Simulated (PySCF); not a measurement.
Someone meant to run PySCF with CASSCF(2,3)/STO-3G on C$_{3}$H$_{10}$OSn, singlet, geometry from GFN2-xTB (such geometries of metal compounds can be far from the true shape) (all electrons, no relativity).

PySCF was given this input:
```python
from pyscf import gto, scf, mcscf
import numpy

mol = gto.Mole()
mol.atom = '''
    Sn    0.009880   -0.397535    0.057152
    C     1.570253    1.114936    0.005172
    C     2.973335    0.569249    0.173622
    O    -1.613016    0.725611   -0.246484
    C    -2.930229    0.265294   -0.306830
    H    -0.221793   -1.265387    1.513242
    H     0.032248   -1.615945   -1.143602
    H     1.468108    1.630057   -0.949569
    H     1.336082    1.827994    0.795149
    H     3.220328   -0.136987   -0.613995
    H     3.088999    0.063184    1.127875
    H     3.689622    1.388363    0.133439
    H    -3.243665   -0.208632    0.625823
    H    -3.080633   -0.446063   -1.121709
    H    -3.559296    1.138413   -0.484145
'''
mol.basis = 'sto-3g'
mol.charge = 0
mol.spin = 0
mol.verbose = 4
mol.build()

mf = scf.RHF(mol)
mf.kernel()
mc = mcscf.CASSCF(mf, 3, 3)
mc.fix_spin_(ss=0.0)
mc.kernel()
occ = numpy.linalg.eigvalsh(mc.fcisolver.make_rdm1(mc.ci, mc.ncas, mc.nelecas))[::-1]
ss = mc.fcisolver.spin_square(mc.ci, mc.ncas, mc.nelecas)[0]
print('natural occupations', occ.round(4), ' <S^2>', round(ss, 4))
```

Output, abridged:

```
******** <class 'pyscf.scf.hf.RHF'> ********
method = RHF
initial guess = minao
damping factor = 0
level_shift factor = 0
DIIS = <class 'pyscf.scf.diis.CDIIS'>
diis_start_cycle = 1
diis_space = 8
diis_damp = 0
SCF conv_tol = 1e-09
SCF conv_tol_grad = None
SCF max_cycles = 50
direct_scf = True
direct_scf_tol = 1e-13
Set gradient conv threshold to 3.16228e-05
Initial guess from minao.
init E= -6138.5228306911
  HOMO = -0.499583600843214  LUMO = -0.147944823547095  gap/eV = 9.56858
cycle= 1 E= -6155.03399465293  delta_E= -16.5  |g|= 0.626  |ddm|=  4.4
  HOMO = -0.0908056436842142  LUMO = 0.407052336492445  gap/eV = 13.54741
cycle= 2 E= -6155.18530533512  delta_E= -0.151  |g|= 0.19  |ddm|= 1.22
  HOMO = -0.290073236891634  LUMO = 0.384477411531214  gap/eV = 18.35546
cycle= 3 E= -6155.19841917803  delta_E= -0.0131  |g|= 0.0426  |ddm|= 0.328
  HOMO = -0.282852038912075  LUMO = 0.372610605378428  gap/eV = 17.83605
cycle= 4 E= -6155.19939825823  delta_E= -0.000979  |g|= 0.00847  |ddm|= 0.0872
  HOMO = -0.285566234405577  LUMO = 0.372273749313253  gap/eV = 17.90074
cycle= 5 E= -6155.19944916132  delta_E= -5.09e-05  |g|= 0.00116  |ddm|= 0.0248
  HOMO = -0.285828495399738  LUMO = 0.371997767544254  gap/eV = 17.90036
cycle= 6 E= -6155.19945006377  delta_E= -9.02e-07  |g|= 0.00022  |ddm|= 0.00319
  HOMO = -0.285837502453676  LUMO = 0.371985891453287  gap/eV = 17.90029
cycle= 7 E= -6155.19945008689  delta_E= -2.31e-08  |g|= 5.06e-05  |ddm|= 0.00044
  HOMO = -0.285838713070099  LUMO = 0.37197517597177  gap/eV = 17.90003
cycle= 8 E= -6155.1994500888  delta_E= -1.9e-09  |g|= 1.43e-05  |ddm|= 0.000137
  HOMO = -0.285839260041249  LUMO = 0.371975607756526  gap/eV = 17.90005
cycle= 9 E= -6155.19945008883  delta_E= -3.82e-11  |g|= 3.27e-06  |ddm|= 4.41e-05
  HOMO = -0.285839026721144  LUMO = 0.37197553229822  gap/eV = 17.90005
Extra cycle  E= -6155.19945008887  delta_E= -3.73e-11  |g|= 1.35e-06  |ddm|= 6.67e-06
converged SCF energy = -6155.19945008887
Traceback (most recent call last):
  File "input.py", line 32, in <module>
  File "site-packages/pyscf/mcscf/mc1step.py", line 870, in kernel
  File "site-packages/pyscf/mcscf/casci.py", line 875, in check_sanity
  File "site-packages/pyscf/mcscf/casci.py", line 825, in ncore
AssertionError
```

**Question.** Diagnose this run.

**Answer.** The active electrons leave an odd number for the core. The run stops with an error: `AssertionError`. Mend: 2 active electrons.
```diff
 mf.kernel()
-mc = mcscf.CASSCF(mf, 3, 3)
+mc = mcscf.CASSCF(mf, 3, 2)
 mc.fix_spin_(ss=0.0)
```
The mended run converges to -6155.21540 Eh.
